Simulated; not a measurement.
Reactions of CH3NO (`CN=O`).

Computed with an electronic-structure code on PBE0-D4/def2-TZVP structures; ΔE is electronic, products minus reactants. CCSD(T)/CBS adds triple-zeta CCSD(T) − MP2 to the extrapolated MP2 energy (def2 sets, frozen cores). Small cases extrapolate CCSD(T) itself. Functionals use def2-TZVPP. No spin–orbit coupling; open shells (•) take unrestricted orbitals. Spin–orbit coupling would lower the free atoms: a little for C, O. For Ge outer-core shells are correlated without core-valence functions, so the limit isn't a true one: a few kJ/mol of doubt a bond, and 10 to 20 or more in all where bonds break to atoms. Scalar relativity is left out up to krypton. One conformer a species, not always the lowest.

```tsv
reaction	B97M-V (kJ/mol)	B2PLYP (kJ/mol)	PBE0-D4 (kJ/mol)	ωB97X-V (kJ/mol)
`CN=O` → `[CH2]` (triplet) + `N=O`	458	447	453	466
`CN=O` + `[SH][Ge][Cl]` → `C[S][Ge][Cl]` + `N=O`	32	29	27	30
`CN=O` + `CSCO` → `COCSC` + `N=O`	60	60	61	57
`CN=O` → `NC=O`	-272	-275	-276	-265
`CN=O` → C• + 3 H• + N• + O•	2106	2090	2114	2122
`CN=O` → `C=NO`	-53	-54	-55	-48
`CN=O` → `[CH3]`• + `[N]=O`•	184	166	180	181
```

Problem. Give the CCSD(T)/CBS values in the same order. (Estimate.)

Solution. Computed: 450, 23, 57, -268, 2101, -56, 184 kJ/mol.

Largest T1 diagnostic: 0.024, for `[N]=O`•.

Extrapolated directly: `CN=O` → `[CH2]` (triplet) + `N=O`; `CN=O` → `NC=O`; `CN=O` → C• + 3 H• + N• + O•; `CN=O` → `C=NO`; `CN=O` → `[CH3]`• + `[N]=O`•.

Wall times of runs on species here (2 to 13 atoms): PBE0-D4/def2-TZVPP single point (11 runs), 0.3 to 3.9 s each; B97M-V/def2-TZVPP single point (11 runs), 0.85 to 10 s each; PBE0-D4/def2-TZVP relaxation (11 runs), 1.4 to 35 s each; PBE0-D4/def2-TZVP vibrational analysis (11 runs), 1.9 s to 3.2 min each. They ran on 2 to 4 threads of various AMD EPYC and Arm Neoverse processors (where recorded). Some hosts were shared, so the times are rough. The program was a development build.
